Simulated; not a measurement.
Spin states of OsH, started linear. Each multiplicity (2, 4, 6) was relaxed separately from this start (or a copy with other small noise):

```xyz
2

Os    -0.0139     0.0086    -0.8933
H      0.0139    -0.0086     0.8933
```

Charge 0. Energies are electronic, without zero-point terms. Only these multiplicities were tried. The multiplicity alone is fixed; the spatial state is the one that the search reached.

Results with PBE0/def2-TZVP with def2 ECPs (unrestricted):

| state | ΔE (kcal/mol) | <S²> | point group | bonding | Hessian |
|---|---|---|---|---|---|
| doublet | 15.4 | 1.74 | C∞v | same bonds | minimum |
| quartet | 0.0 | 3.76 | C∞v | same bonds | minimum |
| sextet | 28.6 | 8.75 | C∞v | same bonds | minimum |

- doublet: Distances (Å): Os1–H2 1.583.
- quartet: Distances (Å): Os1–H2 1.586.
- sextet: Bonds (Å): Os1–H2 1.765.

Spin–orbit coupling is left out, which matters for heavy atoms.
doublet: <S²> is 1.74 against 0.75 for a pure state, so the energy is that of a mixture of spin states.
